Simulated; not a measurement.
The numbers below are computed, except where a source is named.
Rn, 86 electrons, occupied as [Xe] 4f14 5d10 6p6 7s2 (not the ground configuration). Code: a radial shooting solver on a logarithmic mesh with Libxc functionals. Model: Dirac Kohn-Sham, PBE, spin-unpolarised, spherical densities, finite nucleus; Fermi nuclear charge, rms radius 5.6915 fm. Some entries of the table are withheld. Estimate them.

| orbital | occ. | eigenvalue (eV) | r(max) (bohr) | <1/r> (bohr^-1) |
|---|---|---|---|---|
| 1s1/2 | 2 | -98366.93 | 0.009126 | 109.2 |
| 2s1/2 | 2 | -17905.68 | 0.05366 | 27.24 |
| 2p1/2 | 2 | -17237.67 | 0.03889 | 27.20 |
| 2p3/2 | 4 | -14487.23 | 0.04708 | 21.08 |
| 3s1/2 | 2 | -4399.355 | 0.1511 | 9.968 |
| 3p1/2 | 2 | -4094.053 | 0.1403 | 9.882 |
| 3p3/2 | 4 | -3471.991 | 0.1568 | 8.274 |
| 3d3/2 | 4 | -2972.826 | (1) | 8.175 |
| 3d5/2 | 6 | -2842.575 | (2) | 7.830 |
| 4s1/2 | 2 | -1057.302 | 0.3381 | 4.253 |
| 4p1/2 | 2 | -922.3035 | 0.3347 | 4.145 |
| 4p3/2 | 4 | -765.9428 | 0.3674 | 3.590 |
| 4d3/2 | 4 | -546.6091 | 0.3569 | 3.400 |
| 4d5/2 | 6 | -517.4724 | 0.3666 | 3.279 |
| 4f5/2 | 6 | -231.2038 | 0.3187 | 2.975 |
| 4f7/2 | 8 | -224.1615 | 0.3230 | 2.929 |
| 5s1/2 | 2 | -211.9756 | 0.7210 | 1.821 |
| 5p1/2 | 2 | -162.9878 | 0.7491 | 1.706 |
| 5p3/2 | 4 | -130.2555 | 0.8226 | 1.503 |
| 5d3/2 | 4 | -59.6969 | 0.9192 | (3) |
| 5d5/2 | 6 | -55.2149 | 0.9457 | (4) |
| 6p1/2 | 2 | -18.1668 | 1.817 | 0.6265 |
| 6p3/2 | 4 | -13.6923 | 2.030 | 0.5490 |
| 7s1/2 | 2 | -3.1712 | 4.289 | 0.2544 |

Answer. 
(1) 3d3/2 r(max) (bohr): 0.1212
(2) 3d5/2 r(max) (bohr): 0.1257
(3) 5d3/2 <1/r> (bohr^-1): 1.256
(4) 5d5/2 <1/r> (bohr^-1): 1.212

The run behind this took 0.15 s (wall time) on one thread (processor not recorded).
